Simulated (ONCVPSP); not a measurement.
# francium: ONCV pseudisation with PBE, scalar-relativistic reference atom.

francium, optimised norm-conserving Vanderbilt (ONCV), made with ONCVPSP 4.0.1 (PBE, scalar-relativistic). Core [Xe] 4f14 5d10, reference 6s2 6p6 7s1. Waves: 6s+7s: rc 2.90 bohr, ncon 5, nbas 10, qcut 4.6 1/bohr, 2 projectors; 6p: rc 3.30 bohr, ncon 4, nbas 7, qcut 5.1 1/bohr, 2 projectors, debl 1.2 Ha; d scattering state at 0.41 Ha: rc 2.90 bohr, ncon 4, nbas 7, qcut 3 1/bohr, local. Local part: the d channel. Core correction: Teter function, fcfact 4.25, rcfact 1.3.

All-electron outer shells of the reference configuration (PBE, scalar-relativistic, ld1.x):

```tsv
shell	level (eV)	outermost node (bohr)	outermost maximum (bohr)
6s	-28.45	0.88	1.58
6p	-12.21	1.01	1.93
7s	-2.17	2.12	4.58
```

**Question.** Does the generator finish with these settings?

**Answer.** Yes, a potential is produced and its reference levels are reproduced.

**Question.** Estimate the cutoffs (Ha) at which the residual kinetic energy of the hardest occupied pseudo-wave falls to 1 and 0.1 mHa per electron.

**Answer.** 7.1 Ha and 8.6 Ha.

**Question.** Does the potential have ghost states?

**Answer.** No bound ghost flagged; no localised positive-energy state flagged.

**Question.** Which valence shell sets the plane-wave cutoff?

**Answer.** 6s: 7 Ha for 1 mHa per electron, against 6 Ha for 7s.

**Question.** Tests: 6s2 6p6 7s0; 6s2 6p6 7s0.5; 6s2 6p6 7s0 7p1; 6s1 6p6 7s1. Which has the largest error in its energy relative to the reference configuration, and how large is it?

**Answer.** 6s1 6p6 7s1, with -85 meV (all-electron minus pseudo) on +33.31 eV.

Timing: the ONCVPSP run behind this took 3.8 s of wall time on one thread (processor not recorded).
